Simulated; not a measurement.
`[Cl][Ge]([Cl])([Cl])[c]1ccccc1` + `CC#C[SiH3]` → `[SiH3][Ge]([Cl])([Cl])[Cl]` + `CC#Cc1ccccc1`  (formal exchange of groups at a Ge–C bond)

Gas-phase electronic energies from the program, PBE0-D4/def2-TZVP geometries. CCSD(T)/CBS adds triple-zeta CCSD(T) − MP2 to the extrapolated MP2 energy (def2 sets, frozen cores). Functionals use def2-TZVPP. B3LYP here is the variant with VWN-RPA as its local correlation; programs differ in this. For Ge outer-core shells are correlated without core-valence functions, which leaves a few kJ/mol of doubt a bond. Scalar relativity is left out up to krypton. One conformer a species, not always the lowest.

`[Cl][Ge]([Cl])([Cl])[c]1ccccc1`:

```xyz
15

Cl    2.515   -2.620   -1.039
Ge    2.309   -0.770    0.008
Cl    3.029   -1.102    1.992
Cl    3.610    0.667   -0.888
C     0.486   -0.161   -0.017
C     0.210    1.201    0.034
C    -1.107    1.636    0.046
C    -2.142    0.714    0.007
C    -1.866   -0.645   -0.046
C    -0.552   -1.086   -0.058
H     1.017    1.925    0.055
H    -1.323    2.697    0.083
H    -3.171    1.056    0.014
H    -2.676   -1.364   -0.081
H    -0.340   -2.148   -0.109
```

`CC#C[SiH3]`:

Cartesian coordinates in Å:
```
C -0.807 -1.167 1.725
C -0.284 -0.409 0.609
C 0.153 0.223 -0.324
Si 0.808 1.169 -1.727
H -1.378 -2.031 1.375
H -1.468 -0.549 2.338
H 0.004 -1.532 2.361
H 2.013 1.929 -1.307
H -0.218 2.122 -2.219
H 1.178 0.245 -2.830
```

`[SiH3][Ge]([Cl])([Cl])[Cl]`:

```xyz
8

Si   -0.363    0.583   -1.133
Ge    0.290   -0.465    0.905
Cl    1.082   -2.428    0.572
Cl    1.802    0.655    1.932
Cl   -1.359   -0.676    2.256
H    -1.403   -0.271   -1.753
H     0.844    0.678   -1.988
H    -0.893    1.924   -0.791
```

`CC#Cc1ccccc1`:

Cartesian coordinates in Å:
```
C 0.720 3.551 -1.335
C 0.451 2.219 -0.832
C 0.227 1.111 -0.415
C -0.039 -0.197 0.076
C 0.509 -0.628 1.288
C 0.249 -1.902 1.761
C -0.561 -2.766 1.038
C -1.110 -2.347 -0.166
C -0.854 -1.075 -0.646
H 1.570 4.001 -0.816
H -0.145 4.205 -1.193
H 0.950 3.527 -2.403
H 1.141 0.049 1.850
H 0.681 -2.223 2.702
H -0.763 -3.763 1.411
H -1.744 -3.017 -0.736
H -1.281 -0.744 -1.585
```

| level | ΔE (kJ/mol) | difference from CCSD(T)/CBS |
| --- | --- | --- |
| LDA (SPW92) | -4.0 | -30.8 |
| PBE0-D4 | 7.8 | -19.0 |
| PBE-QIDH | 20.4 | -6.4 |
| revPBE | -2.7 | -29.5 |
| B3LYP | 6.5 | -20.3 |
| CCSD/def2-SVP | 22.8 | -4.0 |
| CCSD(T)/def2-SVP | 22.7 | -4.1 |
| HF/def2-TZVPP | 24.6 | -2.2 |
| HF/def2-QZVPP | 23.5 | -3.3 |
| HF/CBS(def2) | 23.3 | -3.5 |
| CCSD(T)/CBS | 26.8 | 0 |

Largest T1 diagnostic among the species: 0.012.

In def2-TZVPP, CCSD(T) changes the Hartree–Fock value by +6.6 kJ/mol (the triples alone add +1.1 kJ/mol) and MP2 changes it by +11.5 kJ/mol. From BLYP to BHLYP (50 % exact exchange), in def2-TZVPP and without D4, ΔE moves by +12.7 kJ/mol.

CCSD(T)/CBS has its own doubt, a few kJ/mol and more with outer-core shells, so smaller differences from it don't rank the levels.

Wall-clock times of runs on species here (8 to 17 atoms): PBE0-D4/def2-TZVPP single point (4 runs), 3.3 to 12 s each on 2 to 4 threads, plus one NVIDIA H100 GPU for 2 of the runs; CCSD(T)/def2-SVP single point (4 runs), 3.6 to 15 s each on 2 to 4 threads, plus one NVIDIA H100 GPU for 2 of the runs; MP2/def2-QZVPP single point (4 runs), 14 to 26 s each on 2 to 4 threads, plus one NVIDIA H100 GPU for 2 of the runs; PBE0-D4/def2-TZVP relaxation (4 runs), 19 to 46 s each on 2 to 4 threads, plus one NVIDIA H100 GPU for 2 of the runs; CCSD(T)/def2-TZVPP single point (4 runs), 41 s to 4.2 min each on 2 to 4 threads, plus one NVIDIA H100 GPU for 2 of the runs; PBE0-D4/def2-TZVP vibrational analysis (3 runs), 2.7 to 3.7 min each on 2 to 4 threads, plus one NVIDIA H100 GPU for one of the runs. They ran on AMD EPYC 7R13 or Arm Neoverse V1 (where recorded). Some hosts and some GPUs were shared, so the times are rough. The program was a development build.
